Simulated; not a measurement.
Reaction (substitution at a C–C bond): `CC(C)CCO` + `[CH3][Al]([OH])[F]` → `CC(C)[O][Al]([CH3])[F]` + `CCO`

Calculated with an electronic-structure code (gas phase, PBE0-D4/def2-TZVP geometries, no zero-point term in ΔE). CCSD(T)/CBS adds triple-zeta CCSD(T) − MP2 to the extrapolated MP2 energy (def2 sets, frozen cores). Functionals use def2-TZVPP. Each species was taken in one conformer, which may not be the lowest.

```json
{"species": "`CC(C)CCO`", "ωB97X-V energy (Eh)": "-273.00957"}
{"species": "`[CH3][Al]([OH])[F]`", "ωB97X-V energy (Eh)": "-458.15205"}
{"species": "`CC(C)[O][Al]([CH3])[F]`", "ωB97X-V energy (Eh)": "-576.09495"}
{"species": "`CCO`", "ωB97X-V energy (Eh)": "-155.05506"}
```

Work out ΔE.

ΔE = (-576.09495) + (-155.05506) − (-273.00957) − (-458.15205) = 0.01161 Eh = +7.3 kcal/mol. CCSD(T)/CBS gives +9.2 kcal/mol.

Largest T1 diagnostic among the species: 0.012.

Leaving LDA and LC-ωPBE aside and taking each functional with its dispersion term where it has one, the values, not all of them listed here, spread over 3.1 kcal/mol, from BLYP-D4 to PBE-QIDH. LDA lies +1.5 kcal/mol from PBE without D4. The D4 term adds +0.9 kcal/mol with B3LYP and +0.5 kcal/mol with PBE0; it sums over pairs of atoms, weighted by their polarisabilities, and B3LYP, whose exchange is more repulsive, gets the larger term. From BLYP to BHLYP (50 % exact exchange), in def2-TZVPP and without D4, ΔE moves by +1.2 kcal/mol.

B3LYP here is the variant with VWN-RPA as its local correlation; programs differ in this.

Wall-clock times of runs on species here (8 to 18 atoms): BLYP-D4/def2-TZVPP single point (4 runs), 1.2 to 19 s each on 2 to 3 threads, plus one NVIDIA H100 GPU for 2 of the runs; PBE0-D4/def2-TZVP vibrational analysis (2 runs), 60 to 63 s each on 2 threads. The processor was AMD EPYC 7R13 (where recorded). Some hosts and some GPUs were shared with other jobs. The program was a development build.
